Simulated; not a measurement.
Isolated molecules relaxed with PBE0-D4/def2-TZVP; ΔE leaves out vibrations. CCSD(T)/CBS is the MP2 limit (def2-TZVPP, def2-QZVPP) plus CCSD(T) − MP2 in def2-TZVPP, frozen cores. Functionals use def2-TZVPP. HSE06 is defined as in plane-wave codes. For Ga, Ge outer-core shells are correlated without core-valence functions, which leaves a few kJ/mol of doubt a bond. Scalar relativity is left out up to krypton. One conformer a species, not always the lowest.

Consider the formal exchange of groups at a Ge–O bond: `CC[O][GeH3]` + `C=[CH][GaH][Cl]` → `[Cl][GaH][GeH3]` + `C=COCC`.

CCSD(T)/CBS gives +0.29 eV.

(1) Another level gave +0.05 eV. Which?
A. PBE-QIDH/def2-TZVPP
B. HF/def2-TZVPP
C. HSE06-D4/def2-TZVPP
D. r2SCANh/def2-TZVPP

Largest T1 diagnostic among the species: 0.012.

Answers

(1) C. HSE06-D4 0.05, HF/def2-TZVPP 0.37, r2SCANh 0.11, PBE-QIDH 0.20 eV.

At CCSD(T), def2-SVP lies −0.10 eV from the extrapolated value and def2-TZVPP +0.01 eV. From PBE to PBE0 (25 % exact exchange), in def2-TZVPP and without D4, ΔE moves by +0.05 eV.

CCSD(T)/CBS has its own doubt, a few kJ/mol and more with outer-core shells, so smaller differences from it don't rank the levels.

Wall-clock times of runs on species here (7 to 13 atoms): PBE0-D4/def2-TZVPP single point (4 runs), 1.4 to 4.9 s each; PBE0-D4/def2-TZVP vibrational analysis (4 runs), 49 s to 4.6 min each. They ran on 2 to 4 threads of Arm Neoverse V1 (where recorded). Some hosts were shared with other jobs. The program was a development build.
